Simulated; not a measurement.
Dispersion coefficients C6 (hartree bohr^6) between ground-configuration atoms and ions, from the Casimir-Polder integral (3/pi) of alpha_A(iw) alpha_B(iw). Method: scalar-relativistic Kohn-Sham, LDA (Slater exchange, VWN5 correlation), spin-polarised, spherical densities, finite nucleus; open shells are filled with parallel spins first (spin-orbit coupling, left out, can overturn this in heavy ions); Fermi nuclear charge, rms radius of each element as measured or else 0.836 A^(1/3) + 0.57 fm; computed with a radial shooting solver on a logarithmic mesh with Libxc functionals. Response by self-consistent Sternheimer equations with the Hartree and adiabatic LDA kernel, the relativistic mass of each level held fixed and spin-orbit coupling left out. For heavy and open-shell atoms this level of theory can miss by tens of per cent.

C6      Gd+    Md+     Fm    Zn+   Ni2+     Rf    Cl+     Mg
Gd+   581.2
Md+   454.3  363.0
Fm    931.9  720.6   1503
Zn+   191.7  155.0  301.8  66.93
Ni2+  60.75  52.66  92.31  23.26  9.932
Rf    841.6  657.1   1350  277.5  87.56   1222
Cl+   137.7  115.5  211.9  51.00  19.57  199.4  41.88
Mg    589.6  449.1  957.7  187.0  53.32  854.4  127.1  618.1

Static polarisabilities (bohr^3): Gd+ ([Xe] 4f7 5d1 6s1) 63.85, Md+ ([Rn] 5f13 7s1) 43.30, Fm ([Rn] 5f12 7s2) 109.2, Zn+ ([Ar] 3d10 4s1) 16.02, Ni2+ ([Ar] 3d8) 3.519, Rf ([Rn] 5f14 6d2 7s2) 101.2, Cl+ ([Ne] 3s2 3p4) 8.837, Mg ([Ne] 3s2) 70.99. The combination rule 2 Ca Cb / ((alpha_b/alpha_a) Ca + (alpha_a/alpha_b) Cb) gives 47.52 for Md+-Ni2+, against 52.66 from the integral.

Timing: 8 timed runs behind this took 0.37 to 4.4 s of wall time each (median 1.5 s), on one thread (processor not recorded).
